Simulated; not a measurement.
Ni(3-Meacac)2 (C12H18NiO4), relaxed as a triplet with UKS PBE-D4/def2-SVP, starting from the GFN2-xTB geometry. Force threshold 0.03 eV/Å.

At PBE-D4/def2-SVP a singlet of charge 0 lies 0.51 eV below the triplet, each at its own geometry.

Start:

| atom | x (Å) | y (Å) | z (Å) |
| --- | --- | --- | --- |
| Ni1 | -0.035 | -0.032 | 0.034 |
| O2 | -1.117 | -1.483 | -0.708 |
| C3 | -1.862 | -1.538 | -1.722 |
| C4 | -2.514 | -2.886 | -1.964 |
| C5 | -2.114 | -0.468 | -2.602 |
| C6 | -3.029 | -0.621 | -3.787 |
| C7 | -1.505 | 0.786 | -2.378 |
| C8 | -1.810 | 1.917 | -3.337 |
| O9 | -0.714 | 1.065 | -1.441 |
| H10 | -3.597 | -2.798 | -1.941 |
| H11 | -2.209 | -3.291 | -2.926 |
| H12 | -2.195 | -3.564 | -1.177 |
| H13 | -2.506 | -0.377 | -4.712 |
| H14 | -3.883 | 0.050 | -3.704 |
| H15 | -3.406 | -1.632 | -3.875 |
| H16 | -1.278 | 2.805 | -3.009 |
| H17 | -2.878 | 2.121 | -3.355 |
| H18 | -1.492 | 1.658 | -4.344 |
| O19 | -0.146 | 0.589 | 1.886 |
| C20 | 0.737 | 0.745 | 2.771 |
| C21 | 0.229 | 1.291 | 4.092 |
| C22 | 2.106 | 0.456 | 2.610 |
| C23 | 3.092 | 0.664 | 3.729 |
| C24 | 2.581 | -0.037 | 1.377 |
| C25 | 4.058 | -0.339 | 1.242 |
| O26 | 1.886 | -0.254 | 0.351 |
| H27 | 0.415 | 0.582 | 4.896 |
| H28 | 0.713 | 2.235 | 4.328 |
| H29 | -0.842 | 1.453 | 4.003 |
| H30 | 3.862 | 1.377 | 3.437 |
| H31 | 3.587 | -0.273 | 3.983 |
| H32 | 2.610 | 1.039 | 4.623 |
| H33 | 4.250 | -0.705 | 0.237 |
| H34 | 4.358 | -1.095 | 1.964 |
| H35 | 4.648 | 0.557 | 1.418 |

Problem. Estimate the energy that the relaxation releases and the steps that it takes.

Solution. 0.35 eV, in 5 steps; 17 s on 2 threads of AMD EPYC 7R13 on a shared host and a share (18 GiB) of an NVIDIA H100 80GB HBM3. No frequencies were taken in this run, so the end may be a saddle point.

Problem. Does the start keep its bonding and symmetry?

Solution. By distances, no bond broke or formed. The bond that changes most is Ni1–O9, from 1.96 to 1.91 Å (atoms count from 1). Point group C2 at the start, C2 at the end, both within 0.05 Å.

Problem. Predict the relaxed structure.

Solution. 
```xyz
35

Ni   -0.033   -0.027    0.032
O    -1.055   -1.497   -0.623
C    -1.818   -1.542   -1.655
C    -2.479   -2.891   -1.879
C    -2.060   -0.454   -2.541
C    -2.981   -0.613   -3.733
C    -1.449    0.816   -2.326
C    -1.741    1.950   -3.286
O    -0.644    1.111   -1.372
H    -3.585   -2.813   -1.864
H    -2.194   -3.326   -2.859
H    -2.157   -3.577   -1.076
H    -2.468   -0.384   -4.692
H    -3.860    0.065   -3.678
H    -3.376   -1.640   -3.822
H    -1.195    2.853   -2.958
H    -2.827    2.173   -3.328
H    -1.431    1.692   -4.320
O    -0.231    0.590    1.824
C     0.674    0.737    2.723
C     0.154    1.265    4.048
C     2.057    0.449    2.545
C     3.046    0.657    3.672
C     2.548   -0.047    1.300
C     4.026   -0.346    1.154
O     1.845   -0.273    0.252
H     0.346    0.552    4.875
H     0.635    2.225    4.323
H    -0.936    1.423    3.958
H     3.841    1.385    3.404
H     3.566   -0.285    3.953
H     2.562    1.037    4.588
H     4.221   -0.717    0.132
H     4.357   -1.109    1.890
H     4.641    0.559    1.339
```
Bond lengths: 10 × C–C 1.42 to 1.52 Å; 4 × C–O 1.28 Å; 4 × Ni–O 1.91 Å; 18 × C–H 1.10 to 1.11 Å.
